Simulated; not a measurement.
`NC(=O)S` and `O=[C](S)[SbH2]` differ in one element.

PBE0-D4/def2-TZVP geometries, multiplicity 1. Each molecule was computed in one conformer, which needn't be the lowest.

Elements past krypton have def2 core potentials.

| property | `NC(=O)S` |
| --- | --- |
| HOMO energy (B3LYP/def2-TZVPP) / eV | -7.50 |
| size of the dipole moment (ωB97M-V/def2-TZVPP) / D | 4.31 |
| size of the dipole moment (PBE/def2-TZVPP) / D | 4.19 |
| LUMO energy (PBE0/def2-TZVPP) / eV | -0.07 |
| HOMO–LUMO gap (PBE0/def2-TZVPP) / eV | 7.67 |
| HOMO energy (ωB97M-V/def2-TZVPP) / eV | -9.97 |

**Question.** What does the change do to each property? (An estimate is asked.)

**Answer.** Computed: 
```tsv
property	`O=[C](S)[SbH2]`	shift
HOMO energy (B3LYP/def2-TZVPP) / eV	-6.81	0.69
size of the dipole moment (ωB97M-V/def2-TZVPP) / D	2.89	-1.42
size of the dipole moment (PBE/def2-TZVPP) / D	2.54	-1.65
LUMO energy (PBE0/def2-TZVPP) / eV	-1.53	-1.46
HOMO–LUMO gap (PBE0/def2-TZVPP) / eV	5.48	-2.19
HOMO energy (ωB97M-V/def2-TZVPP) / eV	-9.03	0.94
```

With PBE0 the HOMO rises by 0.74 eV and the LUMO falls by 1.46 eV, so the gap narrows by about 2.20 eV. PBE moves the HOMO by 0.55 eV and ωB97M-V by 0.94 eV. Dipoles are sizes alone; their direction can turn.

B3LYP here is the variant with VWN-RPA as its local correlation; programs differ in this.

Spin–orbit coupling is left out; it splits and shifts lone-pair levels of the heavy atoms by tenths of an eV.

Positive LUMOs are unbound, so they and the gaps depend on the basis.

Wall times of runs on species here (7 atoms): PBE0-D4/def2-TZVPP single point (2 runs), 2.1 to 2.9 s each; B97M-V/def2-TZVPP single point (2 runs), 6.5 to 9.5 s each; wB97M-V/def2-TZVPP single point (2 runs), 7 to 13 s each; PBE0-D4/def2-TZVP relaxation (2 runs), 20 to 42 s each; PBE0-D4/def2-TZVP vibrational analysis (2 runs), 62 s to 1.9 min each. They ran on 2 threads of Arm Neoverse V2. The hosts were shared, and the program was a development build.
